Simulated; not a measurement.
The numbers below are computed, except where a source is named.
The meitnerium ion Mt98+, 11 electrons, occupied as [Ne] 3s1. Level of theory: Dirac Kohn-Sham, BLYP, spin-unpolarised, spherical densities, point nucleus (a radial shooting solver on a logarithmic mesh with Libxc functionals).

Radial electron density D(r) = 4 pi r^2 rho(r):

r (bohr),D(r) (e/bohr)
0.0007903,49.47
0.0008769,55.03
0.000973,61.08
0.001088,68.17
0.001208,75.29
0.00134,82.90
0.001487,91.00
0.001663,100.2
0.001845,109.1
0.002048,118.3
0.00229,128.4
0.002541,137.7
0.00282,146.8
0.003154,156.2
0.0035,164.2
0.003883,171.2
0.004343,177.4
0.004819,181.5
0.005348,183.9
0.005981,184.3
0.006637,182.6
0.007364,179.0
0.008237,173.2
0.00914,166.4
0.01014,159.1
0.01134,151.3
0.01259,145.2
0.01397,141.0
0.0155,139.6
0.01733,141.6
0.01923,146.8
0.02134,154.4
0.02387,164.0
0.02649,172.4
0.02939,178.1
0.03287,179.1
0.03648,173.7
0.04047,161.8
0.04527,142.3
0.05023,120.1
0.05574,96.41
0.06234,72.35
0.06917,53.50
0.07676,39.02
0.08585,28.11
0.09526,21.26
0.1057,16.30
0.1182,11.98
0.1312,8.482
0.1456,5.483
0.1615,3.160
0.1807,1.501
0.2005,0.6423
0.2224,0.2324
0.2488,0.06327
0.2761,0.01538
0.3063,0.003016
0.3426,0.0003956

D(r) has 2 maxima, at r = 0.00575, 0.0316 bohr, and minima at 0.0155 bohr, inside which lie 2.28 electrons.

Timing: the calculation behind this took 0.04 s of wall time on one thread (processor not recorded).
